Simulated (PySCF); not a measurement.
Consider 3-fluorotoluene, `Cc1cccc(F)c1` (C7H7F). Coordinates in Å; atoms count from 1 in this order:
```
C     2.2271   -0.1320   -0.0846
C     0.7286   -0.0472   -0.0376
C    -0.0511   -1.2112    0.0188
C    -1.4405   -1.1381    0.0765
C    -2.0901    0.0969    0.0790
C    -1.3081    1.2415    0.0218
F    -1.9065    2.4401    0.0209
C     0.0798    1.1914   -0.0362
H     2.5627   -0.8118   -0.8827
H     2.6291   -0.5218    0.8647
H     2.6834    0.8515   -0.2618
H     0.4404   -2.1877    0.0161
H    -2.0317   -2.0560    0.1188
H    -3.1773    0.1798    0.1219
H     0.6428    2.1262   -0.0806
```

Computed at ωB97X-D3(BJ)/ma-def2-TZVP // PBE0-D3(BJ)/ma-def2-SVP with PySCF (density fitting, grid level 2). Zero-point and thermal terms (298.15 K, 1 bar) come from unscaled GFN2-xTB harmonic frequencies, with soft modes damped to free rotors in the entropy. These were taken at the GFN2-xTB minima.

Rank these of its positions by gas-phase deprotonation enthalpy, most acidic first.
A. C4 (aromatic carbon)
B. C1 (benzylic-type carbon)
C. C8 (aromatic carbon)

B (1594 kJ/mol), C (1637 kJ/mol), A (1667 kJ/mol).

Not ranked, since the method can't order them against a listed neighbour: C5 (1643 kJ/mol), C3 (1672 kJ/mol).

For C1 (benzylic-type carbon), what are ΔE (electronic) and ΔG(298 K) of the loss of the proton?

ΔE = 1627 and ΔG = 1564 kJ/mol, beside ΔH = 1594 kJ/mol. The product is `[CH2-]c1cccc(F)c1`.

Note: the order of C8 and C5, of C4 and C3 is undecided: the gaps lie inside the method's error (some 10 kJ/mol, one structure a species).

Run time: the PySCF run behind this (15 atoms in its input) took 15 min on one thread of Arm Neoverse V1, with a peak memory of 1.7 GiB. The host was shared with other jobs, which can slow a run.
